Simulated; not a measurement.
Cs, 55 electrons, occupied as [Xe] 6s1. Calculated with a radial shooting solver on a logarithmic mesh with Libxc functionals: scalar-relativistic Kohn-Sham, exchange-only PBE, spin-polarised, spherical densities, point nucleus; open shells are filled with parallel spins first (spin-orbit coupling, left out, can overturn this in heavy ions).

Unscreened Slater integrals over Kohn-Sham orbitals (hartree). They are taken over the spin-up orbitals.

F0(6s,6s): 0.15527
F0(6s,5p): 0.19683
G1(6s,5p): 0.013219
F0(6s,5s): 0.19954
G0(6s,5s): 0.0062219
F0(6s,4d): 0.20614
G2(6s,4d): 0.0038046
F0(5p,5p): 0.42790
F2(5p,5p): 0.22781
F0(5p,5s): 0.46508
G1(5p,5s): 0.30523
F0(5p,4d): 0.54089
F2(5p,4d): 0.14659
G1(5p,4d): 0.042740
G3(5p,4d): 0.040493
F0(5s,5s): 0.51602
F0(5s,4d): 0.63329
G2(5s,4d): 0.072629
F0(4d,4d): 1.0772
F2(4d,4d): 0.54707
F4(4d,4d): 0.36442

Time and hardware: the run behind this needed 0.22 s of wall time on one thread (processor not recorded).
